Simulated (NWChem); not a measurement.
System meant: AlNH₆; SMILES of its parts N.[AlH3]

NWChem input:

```
start job
memory heap 200 mb stack 900 mb global 1100 mb
geometry units angstroms noautoz
  Al     0.000000     0.000000    -0.806235
  H      1.121967     1.121967    -1.063482
  H      0.410669    -1.532636    -1.063482
  H     -1.532636     0.410669    -1.063482
  N      0.000000     0.000000     1.267892
  H     -0.671617    -0.671617     1.643114
  H     -0.245829     0.917446     1.643114
  H      0.917446    -0.245829     1.643114
end
basis spherical
  * library def2-svp
end
dft
  odft
  mult 2
  xc b3lyp
  iterations 150
  mulliken
end
task dft energy
```

End of the output:

```
 Summary of "ao basis" -> "" (spherical)
 ------------------------------------------------------------------------------
       Tag                 Description            Shells   Functions and Types
 ---------------- ------------------------------  ------  ---------------------
 *                          def2-svp                  on all atoms

                                 NWChem DFT Module
                                 -----------------

 Summary of "ao basis" -> "ao basis" (spherical)
 ------------------------------------------------------------------------------
       Tag                 Description            Shells   Functions and Types
 ---------------- ------------------------------  ------  ---------------------
 Al                         def2-svp                 8       18   4s3p1d
 H                          def2-svp                 3        5   2s1p
 N                          def2-svp                 6       14   3s2p1d

 Summary of "ao basis" -> "ao basis" (spherical)
 ------------------------------------------------------------------------------
       Tag                 Description            Shells   Functions and Types
 ---------------- ------------------------------  ------  ---------------------
 Al                         def2-svp                 8       18   4s3p1d
 H                          def2-svp                 3        5   2s1p
 N                          def2-svp                 6       14   3s2p1d

      Symmetry analysis of basis
      --------------------------

        a1         22
        a2          2
        e          38

  Rotation of axis
  number of electrons :                   26
  multiplicity        :                    2
 ------------------------------------------------------------------------
  no. of electrons and multiplicity not compatible                  26
 ------------------------------------------------------------------------
 ------------------------------------------------------------------------
  current input line :
    23: task dft energy
 ------------------------------------------------------------------------
 ------------------------------------------------------------------------
 There is an error in the input file
 ------------------------------------------------------------------------
 For more information see the NWChem manual at https://nwchemgit.github.io

0: no. of electrons and multiplicity not compatible:Received an Error in Communication
```

### Question
Find the fault in this run and fix the input.

### Answer
The program refused the input. Cause: the multiplicity doesn't fit the number of electrons (an even count wants an odd multiplicity, and the reverse). This input runs:
```
start job
memory heap 200 mb stack 900 mb global 1100 mb
geometry units angstroms noautoz
  Al     0.000000     0.000000    -0.806235
  H      1.121967     1.121967    -1.063482
  H      0.410669    -1.532636    -1.063482
  H     -1.532636     0.410669    -1.063482
  N      0.000000     0.000000     1.267892
  H     -0.671617    -0.671617     1.643114
  H     -0.245829     0.917446     1.643114
  H      0.917446    -0.245829     1.643114
end
basis spherical
  * library def2-svp
end
dft
  xc b3lyp
  iterations 150
  mulliken
end
task dft energy
```
It converges to -300.70547 Ha (B3LYP/def2-SVP).
